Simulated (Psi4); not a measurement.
Someone meant to run MN15/STO-3G (Psi4 1.11) on F3Se, charge +1, singlet, at a GFN2-xTB geometry.

Psi4 was given this input:
```
memory 2 GB

molecule mol {
1 1
  Se   -0.058514    0.137077    0.360847
  F    -1.115519   -0.927930   -0.360312
  F     0.035095    1.144710   -0.961076
  F     1.301475   -0.734626   -0.041812

set basis sto-3g
set reference rks

energy('mn15')
print_variables()
```

It wrote (shortened):

```
Traceback (most recent call last):
  File "psi4", line 375, in <module>

  File "<string>", line 15
SyntaxError: '{' was never closed

!--------------------------------!
!                                !
!  '{' was never closed          !
!                                !
!--------------------------------!
```

Q: Diagnose this run.

A: The molecule block isn't closed. The program stops before any SCF cycle: `SyntaxError: '{' was never closed`. Mend: close it with }.
```diff
+}
```
The mended run converges to -2665.93401 Eh.
